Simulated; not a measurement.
Ionisation ladder of bohrium, from Bh to Bh15+. Each ion is in the ground configuration listed by NIST, and IE = E(next ion) - E(this ion). Method: non-relativistic Kohn-Sham, TPSS, spin-polarised, spherical densities, point nucleus; open shells are filled with parallel spins first (spin-orbit coupling, left out, can overturn this in heavy ions); meta-GGA in the generalised Kohn-Sham scheme; relativity is left out, which matters for an element this heavy; computed with a radial shooting solver on a logarithmic mesh with Libxc functionals.

species,configuration,E (hartree),"IE, Delta-SCF (eV)",-e(HOMO) (eV),HOMO,"IE, NIST (eV)",kind,error (eV)
Bh,[Rn] 5f14 6d5 7s2,-36738.4956,12.835,3.699,7s down,7.7,semi-emp.,+5.135
Bh+,[Rn] 5f14 6d4 7s2,-36738.0239,13.228,10.500,7s down,17.5,semi-emp.,-4.272
Bh2+,[Rn] 5f14 6d4 7s1,-36737.5378,21.459,18.246,7s up,26.7,semi-emp.,-5.241
Bh3+,[Rn] 5f14 6d4,-36736.7492,39.086,33.386,6d up,37.3,semi-emp.,+1.786
Bh4+,[Rn] 5f14 6d3,-36735.3128,50.908,44.897,6d up,49.0,semi-emp.,+1.908
Bh5+,[Rn] 5f14 6d2,-36733.4419,63.279,57.010,6d up,62.1,semi-emp.,+1.179
Bh6+,[Rn] 5f14 6d1,-36731.1165,76.109,69.624,6d up,74.9,semi-emp.,+1.209
Bh7+,[Rn] 5f14,-36728.3196,149.53,119.75,6p,134,theory,+15.5
Bh8+,[Rn] 5f13,-36722.8245,173.47,138.08,6p down,148,theory,+25.5
Bh9+,[Rn] 5f12,-36716.4497,198.18,157.00,6p down,178,theory,+20.2
Bh10+,[Rn] 5f11,-36709.1668,223.62,176.50,6p down,198,theory,+25.6
Bh11+,[Rn] 5f10,-36700.9490,249.74,196.53,6p down,228,theory,+21.7
Bh12+,[Rn] 5f9,-36691.7712,276.51,217.08,6p down,255,theory,+21.5
Bh13+,[Rn] 5f8,-36681.6097,303.88,238.14,6p down,281,theory,+22.9
Bh14+,[Rn] 5f7,-36670.4425,339.37,259.67,6p down,318,theory,+21.4
Bh15+,[Rn] 5f6,-36657.9709,368.45,282.09,6p down,337,theory,+31.5

Reference values: NIST Atomic Spectra Database (exp. = measured, semi-emp. = semi-empirical, theory = theoretical value adopted there). The ionisation energy per charge of the ion left behind rises most, in proportion, at Bh7+ ([Rn] 5f14), from 10.873 to 18.691 eV. Against the entries that are not theoretical the mean signed error is +5.0 % and the largest +66.7 %. Relativity is left out here, which matters for elements this heavy. Open shells are spherical and high-spin; term and fine-structure splittings are not resolved.

Timing: 17 timed runs behind this needed 0.21 to 3.6 s of wall time each (median 0.25 s), on one thread (processor not recorded).
